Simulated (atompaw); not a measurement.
**PBE PAW (atompaw) dataset for curium, scalar-relativistic all-electron reference.**

- Element: curium
- Generator: atompaw 4.2.0.5
- Type: PAW
- Functional: PBE
- Relativity: scalar-relativistic
- Frozen core: [Xe] 4f14 5d10
- Valence charge: 18
- Reference configuration: 5f7 6s2 6p6 6d1 7s2 7p0
- Partial waves: 6s (bound): rc 2.55 bohr; 7s (bound): rc 3.00 bohr; 6p (bound): rc 2.20 bohr; 7p (bound, empty): rc 2.60 bohr; 6d (bound): rc 3.00 bohr; 6d channel at 0.25 Ry: rc 3.00 bohr; 5f (bound): rc 1.30 bohr; 5f channel at 1.05 Ry: rc 1.30 bohr
- Local potential: ultrasoft scheme with l = 4 at 0 Ry, radius 2.60 bohr
- Core correction: smooth core density matched at 2.45 bohr
- Augmentation charge: besselshape compensation charge, radius 2.35 bohr; PAW radius 3.00 bohr; waves and projectors: custom polynom vanderbiltortho

- Cutoffs needed: 110 Ry and 180 Ry (the cutoffs (Ry, on a coarse ladder) from which the occupation-weighted sum of valence levels, in a spherical-Bessel basis at the reference potential, stays within 10 and 1 mRy of its value at 400 Ry)
- Ghost test: no extra level below or beside the all-electron valence levels (s, p, d, f tested) (spherical-Bessel basis up to 400 Ry, 20 bohr box)
- Lowest eigenvalue of the overlap operator: 0.52 (p channel)
- Overlap eigenvalues printed by atompaw (projector basis): 0.29, 0.577, 1.54, 1.71, 161, 780, 1.06e+03, 3.88e+03
- Share of each valence orbital outside the PAW sphere: 6s 0 %, 7s 71 %, 6p 3 %, 7p 95 %, 6d 46 %, 5f 2 %

The atompaw run behind this needed 11 s on one thread (processor not recorded).
